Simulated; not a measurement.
Harmonic frequencies (cm⁻¹) at PBE0-D4/def2-TZVP from the program: 96, 113, 146, 335, 350, 482, 572, 601, 669, 767, 863, 935, 1282, 1458, 1469, 1902, 1920, 2191, 3073, 3162, 3175.

(1) Which molecule is it?
A. `C[SiH2][Ga]([F])[Cl]`
B. `O=[C]1C[CH2][AlH]1`
C. `C[AsH][AlH2]`
D. `O[SiH](P)S`

## Answers

(1) C.

Wall times of runs on species here: PBE0-D4/def2-TZVP vibrational analysis (4 runs), 89 s to 4 min each. They ran on 2 to 4 threads of various AMD EPYC, Arm Neoverse and Intel Xeon processors (where recorded), plus one NVIDIA H100 GPU for one of the runs. Some shared hosts and GPUs; development build.
